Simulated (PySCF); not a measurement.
How a change of structure moves an absorption spectrum

Theory: TDDFT wB97X-D/def2-SVPD, vertical, gas phase, core orbitals frozen in the response in PySCF 2.14.0, density-fitted response routines. Geometries: PBE0-D3(BJ)/def2-SVP; one conformer of each isolated species. Triplets are in the Tamm–Dancoff approximation. 'Strongest' means the level of largest summed f among the lowest 15 singlets; it needn't be the same kind of state in each.

Parent: `C[N+]#[C-]->[Cu][Cl]` (Cu(CNMe)Cl), with lowest singlet excitation energy 4.85 eV, mean static polarisability 70.4 au, HOMO energy -8.83 eV, energy of the strongest computed level 5.73 eV, lowest triplet energy 4.59 eV. Its spectrum: 4.85 eV (f 0.000); 4.89 eV (f 0.067 summed over 2 states); 4.93 eV (f 0.000 summed over 2 states); 5.39 eV (f 0.000 summed over 2 states); 5.58 eV (f 0.012 summed over 2 states).

Shifts from the parent:

```
          change                   SMILES  Δ S1 (eV)  Δ α (au)  Δ HOMO (eV)  Δ strongest (eV)  Δ T1 (eV)
 anion: Cl to CN    C[N+]#[C-]->[Cu][C]#N      -0.08      -1.1        -0.70             +0.32      -0.11
anion: Cl to SMe     C[N+]#[C-]->[Cu][S]C      -1.35     +25.9        +1.90             -1.74      -1.14
anion: Cl to NCS  C[N+]#[C-]->[Cu][N]=C=S      -0.59     +34.5        +1.25             -0.84      -0.50
```

Task: Predict the same shifts for this change: anion: Cl to Me (`C[N+]#[C-]->[Cu][CH3]`).

Result: Δ lowest singlet excitation energy -0.91 eV, Δ mean static polarisability +3.1 au, Δ HOMO energy +1.36 eV, Δ energy of the strongest computed level +0.52 eV, Δ lowest triplet energy -0.87 eV. Spectrum: 314 nm (f 0.074 summed over 2 states); 255 nm (f 0.000); 252 nm (f 0.000 summed over 2 states); 250 nm (f 0.001 summed over 2 states); 244 nm (f 0.009 summed over 2 states). S1 falls most with anion: Cl to SMe (-1.35 eV); all changes lower it. S1 is simply the lowest singlet of each species and needn't be the same kind of state throughout. Over these 4 changes the shifts of S1 and of the HOMO–LUMO gap correlate with r = 0.83.

Lowest levels of each derivative:
- `C[N+]#[C-]->[Cu][C]#N`: 4.77 eV (f 0.082 summed over 2 states); 5.17 eV (f 0.000); 5.23 eV (f 0.000 summed over 2 states)
- `C[N+]#[C-]->[Cu][CH3]`: 3.95 eV (f 0.074 summed over 2 states); 4.86 eV (f 0.000); 4.91 eV (f 0.000 summed over 2 states)
- `C[N+]#[C-]->[Cu][S]C`: 3.50 eV (f 0.000); 3.99 eV (f 0.121); 4.32 eV (f 0.034)
- `C[N+]#[C-]->[Cu][N]=C=S`: 4.26 eV (f 0.000); 4.32 eV (f 0.000 summed over 2 states); 4.89 eV (f 0.633)

Run times: 5 timed runs behind this (TDDFT wB97X-D/def2-SVPD; inputs of 8 to 12 atoms) took 25 to 93 s of wall time each (median 55 s), on one thread of various Arm Neoverse processors. The hosts were shared with other jobs.
